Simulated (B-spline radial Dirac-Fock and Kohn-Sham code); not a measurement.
**Ionisation of each subshell: Np⁶²⁺**

System: Np⁶²⁺, [Ar] 3d10 4s2 4p1; nuclear rms radius 5.7436 fm (A = 237).

Calculated with a radial atomic solver, using Dirac-Fock (average of configuration) total-energy differences with a finite nucleus, the Breit interaction including its frequency dependence, and self-energy and vacuum-polarisation corrections. No correlation. Energies are counted from the vacuum level.

All terms are in eV, carry their sign (relaxation lowers the binding energy) and add up to the binding energy; ⟨r⟩ is the mean radius of the orbital in the initial state.

```csv
subshell,−ε (Koopmans),relaxation,Gaunt,retardation,self-energy,vacuum polarisation,binding energy,⟨r⟩ (bohr)
K (1s),123402.2,-60.97,-550.17,52.52,-356.86,90.55,122577.3,0.013
L1 (2s),26396.0,-22.27,-68.89,5.48,-59.06,14.45,26265.7,0.055
L2 (2p1/2),25584.9,-27.41,-114.70,10.77,-5.58,1.76,25449.7,0.045
L3 (2p3/2),21522.8,-21.99,-72.88,17.29,-5.55,-0.42,21439.2,0.055
M1 (3s),9396.2,-4.04,-15.78,1.44,-14.47,3.52,9366.9,0.142
M2 (3p1/2),9036.6,-4.97,-25.31,2.13,-1.80,0.48,9007.1,0.133
M3 (3p3/2),8046.9,-3.71,-16.05,3.95,-1.63,-0.13,8029.4,0.150
M4 (3d3/2),7508.1,-5.34,-12.11,1.29,0.81,-0.15,7492.6,0.129
M5 (3d5/2),7307.1,-4.78,-8.91,1.41,0.30,-0.14,7295.0,0.134
N1 (4s),4592.4,-0.41,-5.62,0.63,-4.94,1.20,4583.3,0.282
"N2,3 (4p)",4222.8,-0.38,-6.59,1.32,-0.59,0.03,4216.6,0.300
```

For the deepest level, K (1s), the Breit terms make up -0.406 % of the binding energy, QED -0.217 % and orbital relaxation -0.050 %.

Going to the tabulated ground configuration of the next ion removes an electron from N2,3 (4p), computed at 4216.6 eV. NIST lists 4441 ± 15 eV as the ionisation energy of this species (theoretical), +224.41 eV from the computed value. Where a p, d or f shell is open in either ion the computed value averages over both j values and all terms, while the table refers to the lowest levels; that difference holds spin-orbit splitting (largest in heavy or highly charged ions), term energies where several electrons share open shells, and correlation, and it can reach 10 % or more.
